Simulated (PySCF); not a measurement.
Level of theory: CAM-B3LYP-D3(BJ)/def2-TZVP // B3LYP-D3(BJ)/def2-SVP in PySCF 2.14.0. Isolated molecules, 0 K electronic values unless said otherwise. One relaxed conformer stands for a flexible species; it need not be the lowest. Excitations are Tamm–Dancoff values on a coarser integration grid. The basis has no diffuse functions, so Rydberg states are missing or too high.

Reference species (SMILES): `CO[SiH2]CC#N` (neutral, multiplicity 1).

```
Property                  Value
----------------------  -------
S1–T1 gap (TDA)         1.16 eV
S1 oscillator strength    0.001
```

Changed species: `CO[SiH2]C[SiH2]C[SiH2]CC#N` (n = 3; the reference has n = 1).

Q: What does the change do to the S1–T1 gap (TDA) and S1 oscillator strength?

A: the S1–T1 gap (TDA) decreases by 0.07 eV, to 1.09 eV; the S1 oscillator strength is nearly the same.
